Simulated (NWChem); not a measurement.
```csv
,SMILES,formula,geometry optimised at
A,C[As](C)C,C3H9As,PBE0/def2-SVP
B,CC(C)(Cl)Cl,C3H6Cl2,PBE0/def2-SVP
C,BrCF,CH2BrF,PBE0/def2-SVP
D,ClC(Cl)(Br)Br,CBr2Cl2,PBE0/def2-SVP
```

Rank by dipole moment, lowest first, as NWChem gives it at B3LYP/def2-SVP.

D (0.04 D), A (0.91 D), C (1.71 D), B (2.07 D)
